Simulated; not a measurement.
Q: Spin polarisation of the 7p5 shell in Ts. Start: [Rn] 5f14 6d10 7s2 7p(up 2.5, down 2.5); electrons of 7p are moved from spin down to spin up, other shells keep equal spins. All-electron calculation, non-relativistic Kohn-Sham, PBE, spin-polarised, spherical densities, point nucleus. Program: a radial shooting solver on a logarithmic mesh with Libxc functionals. Estimate the energy gained and the exchange splitting at a moment of 1 Bohr magnetons.

A: At moment 1 the spin-polarisation energy is -0.127 eV and the 7p exchange splitting 0.507 eV, that is 0.507 eV per Bohr magneton; E = -I m^2/4 would give I = 0.507 eV.

Timing: two timed runs behind this took 0.27 s of wall time each, on one thread (processor not recorded).
